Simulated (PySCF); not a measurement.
Match the calculated data to a structure.

All candidates are C4H13NOSi.

* Valence photoelectron: vertical ionisation energy: 8.49 eV [ΔSCF CAM-B3LYP/def2-SVPD]
* UV, first state: lowest singlet excitation: 6.13 eV (202 nm, f = 0.008) [TDDFT CAM-B3LYP/def2-SVPD]
* UV, strongest line: among the 10 lowest singlet transitions: S2 at 6.77 eV (183 nm, f = 0.056) [TDDFT CAM-B3LYP/def2-SVPD]
* Polarisability: 89.2 au [CAM-B3LYP/def2-SVPD]
* 1H NMR: chemical shifts (computed TMS as zero) by class: 4.63 (2 H), 3.65 (2 H), 2.58 (6 H), 1.20 (3 H) ppm [GIAO PBE0/pcSseg-1]
* NMR, other nuclei: isotropic shieldings of nuclei other than C and H, by class: 225 (1 N), 269 (1 O), 370 (1 Si) ppm [GIAO PBE0/pcSseg-1]
* Rotational structure: rotational constants A, B, C: 4.060, 1.039, 0.946 GHz [PBE0-D3(BJ)/def2-SVP]
* Dipole: 0.57 D [CAM-B3LYP/def2-SVPD]
* 13C NMR: chemical shifts (computed TMS as zero) by class: 60.6 (1 C), 39.7 (2 C), 20.7 (1 C) ppm [GIAO PBE0/pcSseg-1]
* Triplet: lowest triplet excitation (Tamm–Dancoff): 6.00 eV [TDA CAM-B3LYP/def2-SVPD]

The electronic properties come from PySCF, for the isolated species, density fitting. Levels stand in brackets. One conformer (not necessarily the lowest) at the PBE0-D3(BJ)/def2-SVP geometry, without solvent, vibrations or thermal averaging. NMR values are class means; diastereotopic atoms form classes of their own.

Problem. Which candidate is it?
A. `CCO[Si@H](N)CC`
B. `CC(C)(C)[Si@@H](N)O`
C. `CCO[SiH2]N(C)C`
D. `CO[Si@@H](C)N(C)C`
E. `CN[SiH2]OC(C)C`

Solution. C. It is `CCO[SiH2]N(C)C`. Numbering: `[CH3:1][CH2:2][O:3][SiH2:4][N:5]([CH3:6])[CH3:7]`. Its formula, C4H13NOSi, gives 0 degrees of unsaturation, so no ring and no π bond. 4 carbons fall into 3 classes; from least to most shielded: sp3 carbon bound to oxygen [C2] (60.6 ppm), N-methyl carbon [C6/C7] (39.7 ppm, 2 C), methyl carbon [C1] (20.7 ppm). Hydrogen classes from least to most shielded: 2 H on an oxygen-bound silicon, Si4 (4.63 ppm), 2 H on an sp3 carbon bound to oxygen, C2 (3.65 ppm), 6 H on 2 N-methyl carbons, C6/C7 (2.58 ppm, a mean of values up to 0.6 ppm apart in this geometry), 3 H on a methyl carbon, C1 (1.20 ppm, a mean of values up to 0.5 ppm apart in this geometry). The other shieldings belong to: 225 ppm, silicon-bound nitrogen [N5]; 269 ppm, silyl ether oxygen [O3]; 370 ppm, oxygen-bound silicon [Si4]. The first electron is taken from the HOMO, whose largest Löwdin shares are 0.55 on the silicon-bound nitrogen, 0.10 on an N-methyl carbon, 0.09 on an N-methyl carbon and 0.06 on the oxygen-bound silicon. The optimised geometry has point group C1 and is an asymmetric top.

The others, at the same levels:
- `CCO[Si@H](N)CC` fails: it has 4 carbon classes against 3; its computed 13C shifts are 57.5 (1 C), 21.4 (1 C), 9.8 (1 C), 8.4 (1 C) ppm, 1H shifts are 4.66 (1 H), 4.08 (1 H), 3.62 (1 H), 1.17 (3 H), 1.06 (3 H), 0.59 (2 H), 0.40 (1 H), 0.31 (1 H) ppm and lowest singlet excitation is 6.63 eV (187 nm, f = 0.047) (against 6.13 eV).
- `CN[SiH2]OC(C)C` fails: its computed 13C shifts are 68.1 (1 C), 33.0 (1 C), 27.4 (2 C) ppm, 1H shifts are 4.56 (2 H), 3.67 (1 H), 2.74 (3 H), 1.19 (6 H), 0.58 (1 H) ppm and vertical ionisation energy is 9.06 eV (against 8.49 eV).
- `CC(C)(C)[Si@@H](N)O` fails: it has 2 carbon classes against 3; its computed 13C shifts are 25.9 (3 C), 17.5 (1 C) ppm, 1H shifts are 4.65 (1 H), 0.90 (1 H), 0.85 (9 H), 0.55 (2 H) ppm and lowest singlet excitation is 6.68 eV (185 nm, f = 0.032) (against 6.13 eV).
- `CO[Si@@H](C)N(C)C` fails: its computed 13C shifts are 50.1 (1 C), 38.8 (2 C), -4.5 (1 C) ppm, 1H shifts are 4.58 (1 H), 3.44 (3 H), 2.48 (6 H), 0.07 (3 H) ppm and strongest line among the 10 lowest singlet transitions is S3 at 7.16 eV (173 nm, f = 0.072) (against S2 at 6.77 eV).

Each candidate is one conformer, not necessarily the lowest. Dipoles, sizes and rotational constants follow the conformer. The torsions of the flexible species, by atom-mapped SMILES:
- `[CH3:1][CH2:2][O:3][SiH2:4][N:5]([CH3:6])[CH3:7]`: C1–C2–O3–Si4 139°, C2–O3–Si4–N5 -144°, O3–Si4–N5–C6 69°
- `[CH3:1][CH2:2][O:3][Si@H:4]([NH2:5])[CH2:6][CH3:7]`: C1–C2–O3–Si4 96°, C2–O3–Si4–N5 43°, O3–Si4–C6–C7 -53°, H–N5–Si4–O3 -108°, H–N5–Si4–O3 65°
- `[CH3:1][NH:2][SiH2:3][O:4][CH:5]([CH3:6])[CH3:7]`: C1–N2–Si3–O4 -89°, N2–Si3–O4–C5 65°, Si3–O4–C5–C6 142°
- `[CH3:1][C:2]([CH3:3])([CH3:4])[Si@@H:5]([NH2:6])[OH:7]`: C1–C2–Si5–N6 -61°, H–N6–Si5–C2 -29°, H–N6–Si5–C2 -172°, H–O7–Si5–C2 -78°
- `[CH3:1][O:2][Si@@H:3]([CH3:4])[N:5]([CH3:6])[CH3:7]`: C1–O2–Si3–C4 70°, O2–Si3–N5–C6 -90°

Wall time of the runs with 20 atoms in the input: PBE0/pcSseg-1 NMR shielding (5 runs), 23 to 53 s each; PBE0-D3(BJ)/def2-SVP geometry optimisation, 4.1 min; TDDFT CAM-B3LYP/def2-SVPD (5 runs), 1.7 to 7.7 min each. They ran on one thread of various Arm Neoverse processors. The times give a sense of scale, and aren't a controlled comparison. The hosts were shared with other jobs, which can slow a run.
